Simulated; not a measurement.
`BCO` + `OB[SiH3]` → `BOB[SiH3]` + CH₃OH at 298.15 K and 1 bar (ligand exchange at a B–C bond).

Calculated with an electronic-structure code (gas phase, PBE0-D4/def2-TZVP geometries, no zero-point term in ΔE). CBS: MP2 limit from def2 TZ/QZ plus the TZ coupled-cluster correction, frozen cores. This one scheme is used for every species. One conformer a species, not always the lowest. Close contacts that the SMILES don't draw, and that count in the energies: O···B 1.68 Å in `BCO`.

| species | CCSD(T)/CBS energy (Eh) | H − E (kJ/mol) | S (J/(mol·K)) |
| --- | --- | --- | --- |
| `BCO` | -140.98918 | 180.2 | 257.9 |
| `OB[SiH3]` | -392.07510 | 152.2 | 296.1 |
| `BOB[SiH3]` | -417.48760 | 184.9 | 337.9 |
| CH₃OH | -115.61712 | 146.3 | 238.2 |

H − E and S are ideal-gas, rigid-rotor, harmonic terms from PBE0-D4/def2-TZVP, for one conformer and one mirror image of each species. 1 Eh = 2625.50 kJ/mol, R = 8.31446 J/(mol·K).

By hand: ΔE, ΔH, ΔS and ΔG.

ΔE = (-417.48760) + (-115.61712) − (-140.98918) − (-392.07510) = -0.04044 Eh = -106.2 kJ/mol. Δ(H − E) = 184.9 + 146.3 − 180.2 − 152.2 = -1.2, so ΔH = -107.4 kJ/mol. ΔS = 337.9 + 238.2 − 257.9 − 296.1 = 22.1 J/(mol·K). ΔG = -107.4 − 298.15 × (22.1)/1000 = -114.0 kJ/mol.

By hand: the equilibrium constant, and the temperature at which ΔG would vanish if ΔH and ΔS stayed fixed.

log₁₀ K = −ΔG/(RT ln 10) = 20.0. ΔH and −TΔS have one sign here, so there is no such temperature.

ΔH outweighs TΔS. A doubt of 5 kJ/mol in ΔE shifts log₁₀ K by 0.9 here. Other conformers and mirror images would add mixing entropy, several J/(mol·K) or more a flexible species. Modes under 60 cm⁻¹, often nearly free rotors, make the harmonic entropy too high. These are equilibria of isolated gas molecules and say nothing of rates. Largest T1 diagnostic: 0.014 (customary marks: 0.02 for closed shells, 0.045 for open ones).

Wall-clock times of runs on species here (6 to 10 atoms): PBE0-D4/def2-TZVP relaxation (4 runs), 6 to 62 s each; PBE0-D4/def2-TZVP vibrational analysis (4 runs), 29 s to 2.1 min each. They ran on 2 threads of Arm Neoverse V1 or Arm Neoverse V2 (where recorded). Some hosts were shared, and the program was a development build.
